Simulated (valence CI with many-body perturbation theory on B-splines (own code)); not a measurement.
## Bh75+: key properties

Level of theory: configuration interaction combined with many-body perturbation theory (CI+MBPT): four valence electrons over a frozen Dirac-Fock core [Ar] 3d10, a basis of 9 s, 9 p, 8 d, 6 f, 3 g, 1 h functions for each j, with the one-electron correlation potential Σ1, the two-electron term Σ2, the three-electron term Σ3, Breit, model QED; selected CI, second order for the rest, scaled by the run's own slope (own B-spline code, finite nucleus).

The last digits are not significant, and no measured levels were compared; by estimate large intervals hold to a few tenths of a per cent, small ones and those within an open d or f shell to about a per cent.

Levels are named by their leading jj configuration (3d3/2^4 stands for four electrons in 3d with j = 3/2), which in mixed levels can hold well under half, so a name can repeat and another be missing.

Rates and lifetimes use the calculated energies. Strong lines usually hold to 10 to 20 %, long lifetimes can be off by a factor of two.

(1) What is the ground level?

(2) Name the longest-lived excited levels whose lifetime is computed, and their main decay.

(3) How well does LS coupling describe the low levels?

(4) Where does the other parity begin?

(5) What are the static dipole polarisabilities of the lowest levels?

(6) What is the ionisation energy?

## Answers

(1) (4s^2 4p1/2^2) J=0, composition 67 % 4s²4p² ³P + 32 % 4s²4p² ¹S.

(2) (4s^2 4p1/2 4p3/2) J=2 at 53.51 Ry lives 2.27 ns, mostly by E2 to (4s^2 4p1/2^2) J=0; (4s^2 4p1/2 4p3/2) J=1 at 53.02 Ry lives 482 ps, mostly by M1 to (4s^2 4p1/2^2) J=0.

(3) Among the lowest 20 levels the leading LS term, summed over configurations, holds 52 % on average. For single configurations the figures are 52 % in LS and 95 % in jj coupling. Terms mix most in the J = 2 level at 99.69 Ry, where the leading one holds 26 %.

(4) At (4s 4p1/2^2 4p3/2) J=2, 67.39 Ry.

(5) (4s^2 4p1/2^2) J=0 0.00275 bohr³, of which the core gives 0.000336.

(6) 6651.1 eV; NIST lists 6650 ± 100 eV (theoretical).

Timing: the run behind this took 40 s on one thread of Arm Neoverse V2. The host was shared with other jobs, which can slow a run.
